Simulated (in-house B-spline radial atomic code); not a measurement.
Configurations of the californium ion Cf⁵⁺, with energies counted from [Rn] 5f7. Computed with an all-electron radial atomic-structure program (B-spline basis): Dirac-Hartree-Fock, average of configuration, Fermi nucleus of rms radius 5.84348 fm. Energies include first-order Breit, QED and recoil terms.

Occupations are held fixed; configurations that lie above the ionisation limit could autoionise.

```
                 configuration  E - E(ref) (eV)  highest orbital  its <r> (bohr)
                  [Rn] 5f6 8d1           54.401            8d5/2           6.467
                  [Rn] 5f6 9p1           56.873            9p3/2           7.952
[Xe] 4f14 5d10 5f7 6s2 6p5 9s1            70.12            9s1/2           6.988
[Xe] 4f14 5d10 5f7 6s2 6p5 8g1           79.975            8g7/2           13.85
[Xe] 4f14 5d9 5f7 6s2 6p6 10p1           195.39           10p3/2           11.04
 [Xe] 4f14 5d9 5f7 6s2 6p6 7g1           196.31            7g7/2           10.15
```

Order these further configurations by energy, lowest first.
A. [Rn] 5f6 9g1
B. [Xe] 4f14 5d10 5f7 6s2 6p5 7s1
C. [Xe] 4f14 5d9 5f7 6s2 6p6 8g1
D. [Rn] 5f6 7p1
E. [Xe] 4f14 5d10 5f7 6s2 6p5 8s1

D (33.508 eV), B (39.839 eV), E (60.613 eV), A (66.217 eV), C (198.71 eV).

How far above the reference does [Xe] 4f14 5d10 5f7 6s2 6p5 10g1 lie?

82.804 eV; its least bound orbital is 10g7/2 with <r> = 22.7 bohr.

How far above the reference does [Rn] 5f6 8g1 lie?

64.566 eV; its least bound orbital is 8g7/2 with <r> = 13.82 bohr.

Time and hardware: 14 timed runs behind this needed 1.6 to 4.1 s of wall time each (median 2 s), on one thread (processor not recorded).
